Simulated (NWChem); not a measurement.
System: BNH4OCl2; SMILES of its parts N.OB(Cl)Cl

Input file for NWChem:

```
start job
memory heap 200 mb stack 900 mb global 1100 mb
geometry units angstroms noautosym nocenter noautoz
  B     -0.311474     0.000218     0.164478
  Cl     0.791998     1.488225    -0.020251
  Cl     0.671106    -1.578355     0.077395
  O     -1.264442     0.069796     1.180626
  H     -0.857568     0.071379     2.051336
  N     -1.200168    -0.006903    -1.187615
  H     -1.825242    -0.816269    -1.178540
  H     -0.597599    -0.057910    -2.010110
  H     -1.756458     0.850106    -1.232077
end
basis spherical
  B library def2-svp
  Cl library def2-svp
  O library def2-svp
  H library def2-svp
  N library def2-svp
end
dft
  xc b3lyp
  iterations 150
  mulliken
end
task dft energy
esp
  recalculate
  probe 0.07
  range 0.3
  factor 1.0
  spacing 0.02
end
task esp
```

Structure relaxed at the PBE0/def2-SVP level. B3LYP is NWChem's, with the RPA form of VWN correlation.

Atomic charges in e: unrestrained fits to the electrostatic potential beside Mulliken populations; buried atoms are poorly determined by the fit.

Atoms are numbered as in the input.

Q: Predict the main results of this run. (B3LYP/def2-SVP.) Quantities: ESP B1; Mulliken B1; ESP Cl2; Mulliken Cl2; ESP Cl3; Mulliken Cl3; ESP O4; Mulliken O4; ESP N6; Mulliken N6; relative RMS misfit of the potential (%).

A: 
| Item | Value |
|---|---|
| ESP B1 | 0.47 |
| Mulliken B1 | -0.04 |
| ESP Cl2 | -0.33 |
| Mulliken Cl2 | -0.25 |
| ESP Cl3 | -0.33 |
| Mulliken Cl3 | -0.25 |
| ESP O4 | -0.68 |
| Mulliken O4 | -0.17 |
| ESP N6 | -0.23 |
| Mulliken N6 | 0.05 |
| relative RMS misfit of the potential (%) | 14 |
